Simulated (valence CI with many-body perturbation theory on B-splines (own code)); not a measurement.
# Rf90+: key properties

Level of theory: configuration interaction combined with many-body perturbation theory (CI+MBPT): four valence electrons over a frozen Dirac-Fock core [Ne], radial functions for each j: 11 s, 11 p, 9 d, 7 f, 5 g, 2 h, 1 i, with the one-electron correlation potential Σ1, the two-electron term Σ2, the three-electron term Σ3, Breit, model QED; selected CI, second order for the rest (own B-spline code, finite nucleus).

The last digits are not significant, and no measured levels were compared; by estimate large intervals hold to a few tenths of a per cent, small ones and those within an open d or f shell to about a per cent.

Levels are named by their leading jj configuration (3d3/2^4 stands for four electrons in 3d with j = 3/2), which in mixed levels can hold well under half, so a name can repeat and another be missing.

Rates and lifetimes use the calculated energies. Strong lines usually hold to 10 to 20 %, long lifetimes can be off by a factor of two.

Question: What is the ground level?

Answer: (3s^2 3p1/2^2) J=0, composition 67 % 3s2.3p2 3P + 33 % 3s2.3p2 1S.

Question: How well does LS coupling describe the low levels?

Answer: Among the lowest 20 levels the leading LS term, summed over configurations, holds 58 % on average. For single configurations the figures are 53 % in LS and 91 % in jj coupling. Terms mix most in the J = 2 level at 24625 × 10³ cm⁻¹, where the leading one holds 26 %.

Question: Where does the other parity begin?

Answer: At (3s 3p1/2^2 3p3/2) J=2, 18300 × 10³ cm⁻¹.

Question: What is the ionisation energy?

Answer: 15754 eV; NIST lists 15800 ± 300 eV (theoretical).

Question: What are the static dipole polarisabilities of the lowest levels?

Answer: (3s^2 3p1/2^2) J=0 0.000256 bohr³, of which the core gives 8.89e-06.

Run time: the run behind this took 3 min of wall time on one thread of Arm Neoverse V2. The host was shared with other jobs.
